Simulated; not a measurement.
Calculated with an electronic-structure code (gas phase, PBE0-D4/def2-TZVP geometries, no zero-point term in ΔE). CBS: MP2 limit from def2 TZ/QZ plus the TZ coupled-cluster correction, frozen cores. This one scheme is used for every species. Functionals use def2-TZVPP. Each species was taken in one conformer, which may not be the lowest.

`[AlH2][SiH2]P` + `N=CS` → `[AlH2]/[N]=C\S` + `[SiH3]P`  (cleavage of the Al–Si bond)

CCSD(T)/CBS gives -86.6 kJ/mol.

**Question.** Another level gave -76.6 kJ/mol. Which?
A. r2SCAN/def2-TZVPP
B. ωB97X-V/def2-TZVPP
C. PBE0-D4/def2-TZVPP
D. MP2/def2-TZVPP

**Answer.** C. PBE0-D4 -76.6, ωB97X-V -85.1, MP2/def2-TZVPP -97.0, r2SCAN -91.3 kJ/mol.

Largest T1 diagnostic among the species: 0.015.

CCSD(T)/CBS has its own doubt, a few kJ/mol and more with outer-core shells, so smaller differences from it don't rank the levels.

Wall times of runs on species here: PBE0-D4/def2-TZVP vibrational analysis (3 runs), 72 s to 1.8 min each. They ran on 2 threads of Arm Neoverse V1 or Intel Xeon Platinum 8581C (where recorded). Some shared hosts; development build.
